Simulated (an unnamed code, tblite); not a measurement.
Removing and adding an electron: `CCC(CC(F)(F)C(C)(F)F)S(C)(=O)=O`. The state is a singlet with charge 0. Geometry: r2SCAN-D4/def2-SVP. The unnamed code, gas phase; energy differences of separate SCF runs; the oxidised species was run as a doublet alone; the reduced species was run as a doublet alone.

The xTB rows come from tblite. HOMO above LUMO, or a gap near zero within one spin, warns that the state may not be the lowest or that an electron is smeared out.

(1) Estimate orbital energies and vertical ionisation energies and electron affinities at: GFN1-xTB; GFN2-xTB; PBE-D4/def2-SVP; PBE0-D4/def2-SVP.

## Answers

(1) 
| level | −HOMO (eV) | vertical IE (eV) | −LUMO (eV) | vertical EA (eV) | HOMO–LUMO gap (eV) | IE − EA (eV) | remarks |
| --- | --- | --- | --- | --- | --- | --- | --- |
| GFN1-xTB | 12.86 | 15.42 | 6.16 | 3.38 | 6.69 | 12.04 | – |
| GFN2-xTB | 11.35 | 14.03 | 4.23 | 1.34 | 7.12 | 12.69 | – |
| PBE-D4/def2-SVP | 6.46 | 9.31 | -0.50 | -2.38 | 6.97 | 11.69 | HOMO above zero (-1 doublet), gap within one spin near zero (+1 doublet) |
| PBE0-D4/def2-SVP | 7.96 | 9.92 | -1.48 | -2.76 | 9.43 | 12.68 | HOMO above zero (-1 doublet) |

Relaxing the reduced species (r2SCAN-D4/def2-SVP) changes its energy by -2.26 eV at PBE-D4/def2-SVP, so the adiabatic electron affinity to this nearest minimum is -0.12 eV. On the way the bond C8–F11 breaks. At PBE0-D4/def2-SVP it is -0.27 eV.     A HOMO above zero means that the electron is unbound at that level or that self-interaction error raises the level; the energy of removing that electron tells which. Raw xTB energy differences between charge states are shifted by several eV; the methods need an empirical correction for them. Sets without diffuse functions give affinities that are too small. A negative affinity means that the extra electron isn't bound; its size then hangs on the basis.

Wall time of the runs with 29 atoms in the input: PBE-D4/def2-SVP single point in the unnamed code (4 runs), 9 to 46 s each on 4 threads; PBE0-D4/def2-SVP single point in the unnamed code (3 runs), 17 to 73 s each on 4 threads. They ran on Arm Neoverse V2. Each time covers all that its run computed. The hosts were shared with other jobs. The unnamed code was a development build.
